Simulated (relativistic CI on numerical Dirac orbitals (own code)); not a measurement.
**Forbidden transitions in Ra LXVI**

Method of calculation: Dirac-Coulomb-Breit CI, orbitals from a KLI potential per configuration, a model potential for QED, unscaled Slater integrals (own radial code, finite nucleus).

CI space (outside the closed core [Ne]): 3s2 3p6 3d5, 3s2 3p5 3d6, 3s2 3p4 3d7, 3s 3p6 3d6, 3p6 3d7, 3s 3p5 3d7, 3s2 3p6 3d4 4s, 3s2 3p6 3d4 4p, 3s2 3p4 3d6 4s, 3s2 3p5 3d5 4s, 3s2 3p6 3d4 4f, 3s2 3p6 3d3 4s2, 3s 3p6 3d5 4s. Levels of other configurations are missing.

| λ vac (Å) | Lower | Upper | Type | A (s⁻¹) | E lower (eV) | E upper (eV) |
| --- | --- | --- | --- | --- | --- | --- |
| 60.807 | 3s2 3p6 3d5 2D_5/2 [1] | 3s2 3p6 3d5 2D_3/2 [10] | M1 | 2.13e+06 | 0.000 | 203.897 |
| 68.603 | 3s2 3p6 3d5 4G_7/2 [3] | 3s2 3p6 3d5 4F_5/2 [22] | M1 | 1.52e+07 | 159.691 | 340.419 |
| 68.668 | 3s2 3p6 3d5 6S_5/2 [2] | 3s2 3p6 3d5 4P_3/2 [17] | M1 | 2.02e+07 | 145.921 | 326.478 |
| 69.050 | 3s2 3p6 3d5 2G_9/2 [6] | 3s2 3p6 3d5 2G_7/2 [23] | M1 | 1.04e+07 | 168.702 | 348.260 |
| 69.099 | 3s2 3p6 3d5 2D_5/2 [1] | 3s2 3p6 3d5 2F_7/2 [8] | M1 | 1.36e+06 | 0.000 | 179.429 |
| 69.768 | 3s2 3p6 3d5 4D_3/2 [5] | 3s2 3p6 3d5 4F_5/2 [22] | M1 | 8.70e+06 | 162.711 | 340.419 |
| 69.964 | 3s2 3p6 3d5 4D_3/2 [5] | 3s2 3p6 3d5 2D_3/2 [21] | M1 | 4.44e+06 | 162.711 | 339.922 |
| 71.248 | 3s2 3p6 3d5 4G_7/2 [3] | 3s2 3p6 3d5 2H_9/2 [19] | M1 | 6.75e+06 | 159.691 | 333.709 |
| 71.600 | 3s2 3p6 3d5 2H_11/2 [4] | 3s2 3p6 3d5 2H_9/2 [19] | M1 | 9.86e+06 | 160.548 | 333.709 |
| 73.161 | 3s2 3p6 3d5 6S_5/2 [2] | 3s2 3p6 3d5 4D_7/2 [13] | M1 | 1.29e+07 | 145.921 | 315.387 |
| 73.437 | 3s2 3p6 3d5 2F_7/2 [8] | 3s2 3p6 3d5 2G_7/2 [23] | M1 | 1.11e+07 | 179.429 | 348.260 |
| 73.687 | 3s2 3p6 3d5 2G_9/2 [6] | 3s2 3p6 3d5 2G_7/2 [20] | M1 | 9.40e+06 | 168.702 | 336.960 |
| 73.850 | 3s2 3p6 3d5 4G_7/2 [3] | 3s2 3p6 3d5 2F_5/2 [18] | M1 | 1.64e+07 | 159.691 | 327.578 |
| 74.584 | 3s2 3p6 3d5 2D_5/2 [7] | 3s2 3p6 3d5 4F_5/2 [22] | M1 | 1.69e+06 | 174.184 | 340.419 |
| 74.807 | 3s2 3p6 3d5 2D_5/2 [7] | 3s2 3p6 3d5 2D_3/2 [21] | M1 | 1.31e+07 | 174.184 | 339.922 |
| 75.139 | 3s2 3p6 3d5 2G_9/2 [6] | 3s2 3p6 3d5 2H_9/2 [19] | M1 | 2.89e+07 | 168.702 | 333.709 |
| 75.203 | 3s2 3p6 3d5 4D_3/2 [5] | 3s2 3p6 3d5 2F_5/2 [18] | M1 | 6.62e+06 | 162.711 | 327.578 |
| 75.708 | 3s2 3p6 3d5 4D_3/2 [5] | 3s2 3p6 3d5 4P_3/2 [17] | M1 | 4.03e+07 | 162.711 | 326.478 |
| 76.111 | 3s2 3p6 3d5 4D_3/2 [5] | 3s2 3p6 3d5 4D_1/2 [16] | M1 | 4.29e+07 | 162.711 | 325.610 |
| 76.199 | 3s2 3p6 3d5 2D_5/2 [1] | 3s2 3p6 3d5 4D_3/2 [5] | M1 | 4.40e+07 | 0.000 | 162.711 |
| 77.014 | 3s2 3p6 3d5 2F_7/2 [8] | 3s2 3p6 3d5 4F_5/2 [22] | M1 | 1.89e+07 | 179.429 | 340.419 |
| 77.394 | 3s2 3p6 3d5 2H_11/2 [4] | 3s2 3p6 3d5 2I_13/2 [15] | M1 | 6.48e+06 | 160.548 | 320.746 |
| 77.640 | 3s2 3p6 3d5 2D_5/2 [1] | 3s2 3p6 3d5 4G_7/2 [3] | M1 | 2.04e+07 | 0.000 | 159.691 |
| 78.413 | 3s2 3p6 3d5 4G_7/2 [3] | 3s2 3p6 3d5 4G_9/2 [14] | M1 | 1.84e+07 | 159.691 | 317.808 |
| 78.464 | 3s2 3p6 3d5 6S_5/2 [2] | 3s2 3p6 3d5 6S_5/2 [11] | M1 | 8.02e+07 | 145.921 | 303.935 |
| 78.705 | 3s2 3p6 3d5 2F_7/2 [8] | 3s2 3p6 3d5 2G_7/2 [20] | M1 | 5.34e+06 | 179.429 | 336.960 |
| 78.840 | 3s2 3p6 3d5 2H_11/2 [4] | 3s2 3p6 3d5 4G_9/2 [14] | M1 | 1.18e+07 | 160.548 | 317.808 |
| 79.632 | 3s2 3p6 3d5 4G_7/2 [3] | 3s2 3p6 3d5 4D_7/2 [13] | M1 | 1.84e+07 | 159.691 | 315.387 |
| 80.256 | 3s2 3p6 3d5 2H_11/2 [4] | 3s2 3p6 3d5 4G_11/2 [12] | M1 | 2.96e+07 | 160.548 | 315.034 |
| 80.363 | 3s2 3p6 3d5 2F_7/2 [8] | 3s2 3p6 3d5 2H_9/2 [19] | M1 | 4.87e+06 | 179.429 | 333.709 |
| 80.827 | 3s2 3p6 3d5 2D_5/2 [7] | 3s2 3p6 3d5 2F_5/2 [18] | M1 | 1.66e+07 | 174.184 | 327.578 |
| 81.411 | 3s2 3p6 3d5 2D_5/2 [7] | 3s2 3p6 3d5 4P_3/2 [17] | M1 | 1.45e+07 | 174.184 | 326.478 |
| 83.689 | 3s2 3p6 3d5 2F_7/2 [8] | 3s2 3p6 3d5 2F_5/2 [18] | M1 | 4.22e+06 | 179.429 | 327.578 |
| 84.524 | 3s2 3p6 3d5 2G_9/2 [6] | 3s2 3p6 3d5 4D_7/2 [13] | M1 | 1.16e+07 | 168.702 | 315.387 |
| 84.728 | 3s2 3p6 3d5 2G_9/2 [6] | 3s2 3p6 3d5 4G_11/2 [12] | M1 | 4.86e+06 | 168.702 | 315.034 |
| 84.967 | 3s2 3p6 3d5 2D_5/2 [1] | 3s2 3p6 3d5 6S_5/2 [2] | M1 | 4.77e+07 | 0.000 | 145.921 |
| 85.194 | 3s2 3p6 3d5 2S_1/2 [9] | 3s2 3p6 3d5 4P_3/2 [17] | M1 | 4.51e+06 | 180.947 | 326.478 |
| 85.705 | 3s2 3p6 3d5 2S_1/2 [9] | 3s2 3p6 3d5 4D_1/2 [16] | M1 | 1.64e+07 | 180.947 | 325.610 |
| 85.954 | 3s2 3p6 3d5 4G_7/2 [3] | 3s2 3p6 3d5 6S_5/2 [11] | M1 | 6.04e+06 | 159.691 | 303.935 |
| 87.793 | 3s2 3p6 3d5 4D_3/2 [5] | 3s2 3p6 3d5 6S_5/2 [11] | M1 | 2.32e+06 | 162.711 | 303.935 |
| 87.805 | 3s2 3p6 3d5 2D_5/2 [7] | 3s2 3p6 3d5 4D_7/2 [13] | M1 | 7.95e+06 | 174.184 | 315.387 |
| 89.598 | 3s2 3p6 3d5 2F_7/2 [8] | 3s2 3p6 3d5 4G_9/2 [14] | M1 | 3.78e+06 | 179.429 | 317.808 |
| 90.816 | 3s2 3p6 3d5 2D_3/2 [10] | 3s2 3p6 3d5 4F_5/2 [22] | M1 | 1.20e+07 | 203.897 | 340.419 |
| 100.25 | 3s2 3p6 3d5 2D_3/2 [10] | 3s2 3p6 3d5 2F_5/2 [18] | M1 | 2.46e+06 | 203.897 | 327.578 |
| 101.87 | 3s2 3p6 3d5 2D_3/2 [10] | 3s2 3p6 3d5 4D_1/2 [16] | M1 | 5.46e+06 | 203.897 | 325.610 |

Terms are leading LS components. Brackets give the number of a level in order of energy, since labels repeat. The list gives strong lines, with weight on those to low levels, among the lowest 200 of 2800 levels, so that lines to higher ones, which can be the strongest, are missing. Levels whose partners in the same complex of configurations lie outside the list can be far off, and so can their lines. Rates are taken at the computed energies, electric ones in the length gauge.

At this charge energies of transitions that change n are usually good to better than 1 %, and those within a shell (Δn = 0) to a few per cent.

Task: From the table, what is the radiative lifetime of 3s2 3p6 3d5 4F_5/2?

Result: The listed rates from this level add up to about 5.65e+07 s⁻¹, 99 % of its decay; with all channels τ = 1.76e-08 s.

LS names give the leading component of a level, which can be under half, so a name can repeat, a term be missing and a line seem to break the LS rules.

Time and hardware: the run behind this took 2.5 s of wall time on one thread (processor not recorded).
